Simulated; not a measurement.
Reactions of B2H5NO, SMILES `BB(N)O`.

Computed with an electronic-structure code on PBE0-D4/def2-TZVP structures; ΔE is electronic, products minus reactants. CBS: MP2 limit from def2 TZ/QZ plus the TZ coupled-cluster correction, frozen cores. This one scheme is used for every species. Functionals use def2-TZVPP. For Se outer-core shells are correlated without core-valence functions, which leaves a few kJ/mol of doubt a bond. Scalar relativity is left out up to krypton. One conformer a species, not always the lowest.

```csv
reaction,MP2/CBS(def2) (kcal/mol),r2SCAN-D4 (kcal/mol),CCSD(T)/CBS(def2) (kcal/mol)
`BB(N)O` + `N=C(F)S` → `B/N=C(/F)S` + `NBO`,-37.3,-37.6,-35.1
`BB(N)O` + `C=N` → `C=NB(N)O` + BH₃,-19.0,-17.2,-17.0
`BB(N)O` + CH₃OH → `NB(O)CO` + BH₃,-5.9,-4.5,-5.0
`BB(N)O` + `OB(S)Cl` → `BSB(O)Cl` + `NBO`,-28.6,-27.2,-26.6
`BB(N)O` + H₂Se → `NB(O)[SeH]` + BH₃,-19.4,-16.1,-16.9
`BB(N)O` + CH₄ → `BB(C)O` + NH₃,26.2,26.1,25.8
`BB(N)O` + `C=N` → `BB(O)N=C` + NH₃,8.2,7.0,9.0
`BB(N)O` + `N[SiH2]P` → `B[SiH](N)P` + `NBO`,-7.8,-10.4,-6.3
`BB(N)O` + `OC[SiH2]Cl` → `BOC[SiH2]Cl` + `NBO`,-45.3,-44.0,-43.9
`BB(N)O` + H₂ → `BBN` + H₂O,20.5,21.0,19.6
```

Largest T1 diagnostic: 0.016, for `B[SiH](N)P`.

Wall-clock times of runs on species here (2 to 11 atoms): PBE0-D4/def2-TZVPP single point (24 runs), 0.05 to 4.6 s each; PBE0-D4/def2-TZVP vibrational analysis (23 runs), 0.15 s to 3.5 min each. They ran on 2 to 4 threads of various AMD EPYC, Arm Neoverse and Intel Xeon processors (where recorded). Some hosts were shared, so the times are rough. The program was a development build.
